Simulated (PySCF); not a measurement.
NICS in rings of unrelated molecules.

NICS is the negative of the GIAO shielding at a point without a nucleus: at the ring centre (0) and 1 Å above and below it (1); zz is the component along the ring normal. Level: GIAO PBE0/pcSseg-1 (PySCF, non-relativistic, gas phase) on the GFN2-xTB geometries, one conformer each. Atom numbers follow the mapped SMILES.

Task: Order these rings by mean NICS(1)zz, lowest (most negative) first (ppm).
A. ring C2–O3–C4–C5–C6 in `[O:1]=[C:2]1[O:3][CH2:4][CH:5]=[C:6]1[CH2:7][F:8]`
B. ring C1–C2–P3–C4–O8 in `[cH:1]1[cH:2][p:3][c:4]([CH:5]2[CH2:6][CH2:7]2)[o:8]1`
C. ring C2–N3–N4–C5–N10 in `[CH3:1][c:2]1[n:3][n:4][c:5]([Si:6]([CH3:7])([CH3:8])[CH3:9])[nH:10]1`
D. ring C4–C5–C6–C7–C8 in `[PH2:1][SiH2:2][SiH2:3][CH:4]1[CH2:5][CH2:6][CH2:7][CH2:8]1`
E. ring Si3–C4–C5–Si8 in `[CH3:1][O:2][Si@@H:3]1[CH2:4][C@@H:5]([CH2:6][SiH3:7])[SiH2:8]1`
F. ring C3–O4–C5–C6–P8 in `[CH2:1]=[CH:2][c:3]1[o:4][cH:5][c:6]([CH3:7])[p:8]1`
G. ring N5–C6–C7–N9–N10 in `[CH3:1][CH2:2][C@@H:3]([CH3:4])[n:5]1[cH:6][c:7]([SiH3:8])[n:9][n:10]1`

Result: G (-32.9), C (-30.3), B (-24.5), F (-22.3), A (-8.1), D (-6.7), E (5.0).

```json
{"SMILES": "CC[C@@H](C)n1cc([SiH3])nn1", "ring": "5-membered ring with 3 N; formal bonds all aromatic", "NICS(0)": "-11.8", "NICS(1)": "-13.0", "NICS(1)zz": "-32.9", "HOMA": "0.94", "rms pucker (Å)": "0.00", "ring atoms with four or more neighbours": "0"}
{"SMILES": "Cc1nnc([Si](C)(C)C)[nH]1", "ring": "5-membered ring with 3 N; formal bonds all aromatic", "NICS(0)": "-11.2", "NICS(1)": "-11.7", "NICS(1)zz": "-30.3", "HOMA": "0.89", "rms pucker (Å)": "0.00", "ring atoms with four or more neighbours": "0"}
{"SMILES": "c1cpc(C2CC2)o1", "ring": "5-membered ring with O and P; formal bonds all aromatic", "NICS(0)": "-11.3", "NICS(1)": "-10.5", "NICS(1)zz": "-24.5", "HOMA": "0.45", "rms pucker (Å)": "0.00", "ring atoms with four or more neighbours": "0"}
{"SMILES": "C=Cc1occ(C)p1", "ring": "5-membered ring with O and P; formal bonds all aromatic", "NICS(0)": "-10.2", "NICS(1)": "-10.0", "NICS(1)zz": "-22.3", "HOMA": "0.41", "rms pucker (Å)": "0.00", "ring atoms with four or more neighbours": "0"}
{"SMILES": "O=C1OCC=C1CF", "ring": "5-membered ring with O; formal bonds 1 double, 4 single", "NICS(0)": "-4.7", "NICS(1)": "-4.6", "NICS(1)zz": "-8.1", "HOMA": "–", "rms pucker (Å)": "0.00", "ring atoms with four or more neighbours": "1"}
{"SMILES": "P[SiH2][SiH2]C1CCCC1", "ring": "5-membered carbocycle; formal bonds all single", "NICS(0)": "-6.1", "NICS(1)": "-4.4", "NICS(1)zz": "-6.7", "HOMA": "–", "rms pucker (Å)": "0.19", "ring atoms with four or more neighbours": "5"}
{"SMILES": "CO[Si@@H]1C[C@@H](C[SiH3])[SiH2]1", "ring": "4-membered ring with 2 Si; formal bonds all single", "NICS(0)": "1.2", "NICS(1)": "-1.0", "NICS(1)zz": "5.0", "HOMA": "–", "rms pucker (Å)": "0.09", "ring atoms with four or more neighbours": "4"}
```

NICS(0) gives another order. The isotropic NICS(1) gives the same order. Over the 4 rings with a HOMA value its correlation coefficient with NICS(1)zz is -0.98. HOMA uses Krygowski's 1993 parameters; it is left out where a ring has a four-coordinate atom, a triple bond, no multiple bond or a kind of bond without parameters. NICS(1) and NICS(1)zz are means over the two faces.

Time and hardware: 7 timed runs behind this (PBE0/pcSseg-1 NMR shielding; inputs of 13 to 23 atoms) took 18 s to 1.9 min of wall time each (median 68 s), on one thread of Arm Neoverse N1 or Arm Neoverse V1 (where recorded). Some hosts were shared, so the times are rough.
